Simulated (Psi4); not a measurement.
CH6FInO (SMILES CO.[F][InH2]), singlet, geometry from GFN2-xTB (such geometries of metal compounds can be far from the true shape) (core potentials on In); CAM-B3LYP/def2-SVP (Psi4).

Psi4 was given this input:
```
memory 2 GB

molecule mol {
0 1
In    0.630619   -0.028845    0.337834
H     0.546668   -1.653148    0.764229
H     1.938120    0.925316   -0.104364
F    -0.884582    1.035183    1.058902
C    -1.849760   -0.904592   -1.485766
O    -0.849043    0.107514   -1.527608
H    -2.218030   -1.059003   -0.466088
H    -1.388988   -1.826098   -1.841788
H    -2.680351   -0.633997   -2.143163
H    -1.245583    0.911130   -1.157326
}

set {
  basis def2-svp
  reference rks
}

energy('cam-b3lyp')
print_variables()
```

### Question
Write the output that Psi4 gives for this input, abridged.

### Answer

```
   => Loading Basis Set <=

    Name: DEF2-SVP
    Role: ORBITAL
    Keyword: BASIS

    !!!  WARNING: ECP capability is in beta. Please check occupations closely.  !!!

         ---------------------------------------------------------
                                   SCF
               by Justin Turney, Rob Parrish, Andy Simmonett
                          and Daniel G. A. Smith
                              RKS Reference
         ---------------------------------------------------------

  ==> Geometry <==

    Molecular point group: c1
    Full point group: C1

    Geometry (in Angstrom), charge = 0, multiplicity = 1:

       Center              X                  Y                   Z               Mass
    ------------   -----------------  -----------------  -----------------  -----------------
         IN           0.542555393080    -0.051799608305     0.268254258103   114.903878776000
         H            0.458604393080    -1.676102608305     0.694649258103     1.007825032230
         H            1.850056393080     0.902361391695    -0.173943741897     1.007825032230
         F           -0.972645606920     1.012228391695     0.989322258103    18.998403162730
         C           -1.937823606920    -0.927546608305    -1.555345741897    12.000000000000
         O           -0.937106606920     0.084559391695    -1.597187741897    15.994914619570
         H           -2.306093606920    -1.081957608305    -0.535667741897     1.007825032230
         H           -1.477051606920    -1.849052608305    -1.911367741897     1.007825032230
         H           -2.768414606920    -0.656951608305    -2.212742741897     1.007825032230
         H           -1.333646606920     0.888175391695    -1.226905741897     1.007825032230

  Running in c1 symmetry.

  Rotational constants: A =      0.20289  B =      0.07916  C =      0.06435 [cm^-1]
  Rotational constants: A =   6082.47486  B =   2373.24209  C =   1929.23825 [MHz]
  Nuclear repulsion =  212.805170091561848

  Charge       = 0
  Multiplicity = 1
  Electrons    = 50
  Nalpha       = 25
  Nbeta        = 25

  ==> Algorithm <==

  SCF Algorithm Type is DF.
  DIIS enabled.
  MOM disabled.
  Fractional occupation disabled.
  Guess Type is SAD.
  Energy threshold   = 1.00e-06
  Density threshold  = 1.00e-06
  Integral threshold = 1.00e-12

  ==> Primary Basis <==

  Basis Set: DEF2-SVP
    Blend: DEF2-SVP
    Number of shells: 46
    Number of basis functions: 98
    Number of Cartesian functions: 103
    Spherical Harmonics?: true
    Max angular momentum: 2

  Core potential: DEF2-SVP
    Number of shells: 4
    Number of ECP primitives: 18
    Number of ECP core electrons: 28
    Max angular momentum: 3

  ==> DFT Potential <==

   => LibXC <=

    Version 7.1.2
    S. Lehtola, C. Steigemann, M. J. T. Oliveira, and M. A. L. Marques,  SoftwareX 7, 1–5 (2018) (10.1016/j.softx.2017.11.002)

   => Composite Functional: CAM-B3LYP <=

    CAM-B3LYP Hyb-GGA Exchange-Correlation Functional

    T. Yanai, D. P. Tew, and N. C. Handy,  Chem. Phys. Lett. 393, 51 (2004) (10.1016/j.cplett.2004.06.011)

    Deriv               =              1
    GGA                 =           TRUE
    Meta                =          FALSE

    Exchange Hybrid     =           TRUE
    MP2 Hybrid          =          FALSE

   => Exchange Functionals <=

    0.3500         Becke 88 [omega = 0.3300]
    0.4600   Short-range recipe for B88 functional - erf [omega = 0.3300]

   => Exact (HF) Exchange <=

    0.4600            HF,LR [omega = 0.3300]
    0.1900               HF

   => Correlation Functionals <=

    0.1900   Vosko, Wilk & Nusair (VWN5)
    0.8100   Lee, Yang & Parr

   => LibXC Density Thresholds  <==

    XC_HYB_GGA_XC_CAM_B3LYP:  1.00E-14

   => Molecular Quadrature <=

    Radial Scheme          =       TREUTLER
    Pruning Scheme         =           NONE
    Nuclear Scheme         =       TREUTLER

    Blocking Scheme        =         OCTREE
    BS radius alpha        =              1
    Pruning alpha          =              1
    Radial Points          =             75
    Spherical Points       =            302
    Total Points           =         215914
    Total Blocks           =           1631
    Max Points             =            256
    Max Functions          =             97
    Weights Tolerance      =       1.00E-15

   => Loading Basis Set <=

    Name: (DEF2-SVP AUX)
    Role: JKFIT
    Keyword: DF_BASIS_SCF

  ==> Integral Setup <==

  SCF_SUBTYPE=INCORE selected. In-core MEM_DF algorithm will be used.
  Using in-core AOs.

  ==> MemDFJK: Density-Fitted J/K Matrices <==

    J tasked:                   Yes
    K tasked:                   Yes
    wK tasked:                  Yes
    Omega:                3.300E-01
    Algorithm:                 Core
    Schwarz Cutoff:           1E-12
    Mask sparsity (%):       1.4161
    Fitting Condition:        1E-10

   => Auxiliary Basis Set <=

  Basis Set: (DEF2-SVP AUX)
    Blend: DEF2-UNIVERSAL-JKFIT
    Number of shells: 157
    Number of basis functions: 555
    Number of Cartesian functions: 704
    Spherical Harmonics?: true
    Max angular momentum: 5

  Minimum eigenvalue in the overlap matrix is 1.0979125476E-02.
  Reciprocal condition number of the overlap matrix is 1.9919854066E-03.
    Using symmetric orthogonalization.

  ==> Pre-Iterations <==

  SCF Guess: Superposition of Atomic Densities via on-the-fly atomic UHF (no occupation information).

   -------------------------
    Irrep   Nso     Nmo
   -------------------------
     A         98      98
   -------------------------
    Total      98      98
   -------------------------

  ==> Iterations <==

                           Total Energy        Delta E     RMS |[F,P]|

   @DF-RKS iter SAD:  -405.01295177089520   -4.05013e+02   0.00000e+00
   @DF-RKS iter   1:  -406.46402771193129   -1.45108e+00   7.01876e-03 DIIS/ADIIS
   @DF-RKS iter   2:  -406.40373265920147    6.02951e-02   8.78448e-03 DIIS/ADIIS
   @DF-RKS iter   3:  -406.65218239173754   -2.48450e-01   1.01531e-03 DIIS/ADIIS
   @DF-RKS iter   4:  -406.65569202337861   -3.50963e-03   3.03052e-04 DIIS/ADIIS
   @DF-RKS iter   5:  -406.65598910123157   -2.97078e-04   1.07519e-04 DIIS/ADIIS
   @DF-RKS iter   6:  -406.65602703150006   -3.79303e-05   3.17446e-05 DIIS
   @DF-RKS iter   7:  -406.65603104423167   -4.01273e-06   5.43204e-06 DIIS
   @DF-RKS iter   8:  -406.65603119495745   -1.50726e-07   1.07220e-06 DIIS
   @DF-RKS iter   9:  -406.65603120334254   -8.38509e-09   2.26673e-07 DIIS
  Energy and wave function converged.

  ==> Post-Iterations <==

   Electrons on quadrature grid:
      Ntotal   =   49.9999229949 ; deviation = -7.701e-05

    Orbital Energies [Eh]
    ---------------------

    Doubly Occupied:

[...]
      25A     -0.342670

    Virtual:

[...]
      98A     60.906144

    Final Occupation by Irrep:
              A
    DOCC [    25 ]
    NA   [    25 ]
    NB   [    25 ]

  @DF-RKS Final Energy:  -406.65603120334254

   => Energetics <=

    Nuclear Repulsion Energy =            212.8051700915618483
    One-Electron Energy =               -1057.1761089230435573
    Two-Electron Energy =                 469.2602166462684750
    DFT Exchange-Correlation Energy =     -31.5453090181293341
    Empirical Dispersion Energy =           0.0000000000000000
    VV10 Nonlocal Energy =                  0.0000000000000000
    Total Energy =                       -406.6560312033425362

Computation Completed

Properties will be evaluated at   0.000000,   0.000000,   0.000000 [a0]

Properties computed using the SCF density matrix

 Multipole Moments:

 ------------------------------------------------------------------------------------
     Multipole            Electronic (a.u.)      Nuclear  (a.u.)        Total (a.u.)
 ------------------------------------------------------------------------------------

 L = 1.  Multiply by 2.5417464519 to convert [e a0] to [Debye]
 Dipole X            :         41.3030954          -41.6882793           -0.3851838
 Dipole Y            :          0.0211985           -0.6426362           -0.6214376
 Dipole Z            :         23.5460326          -24.4498721           -0.9038395
 Magnitude           :                                                    1.1625305

 ------------------------------------------------------------------------------------

  Variable Map:
  ----------------------------------------------------------------------------
[...]
  Array Variable Map:
  ----------------------------------------------------------------------------
[...]
[...]
```
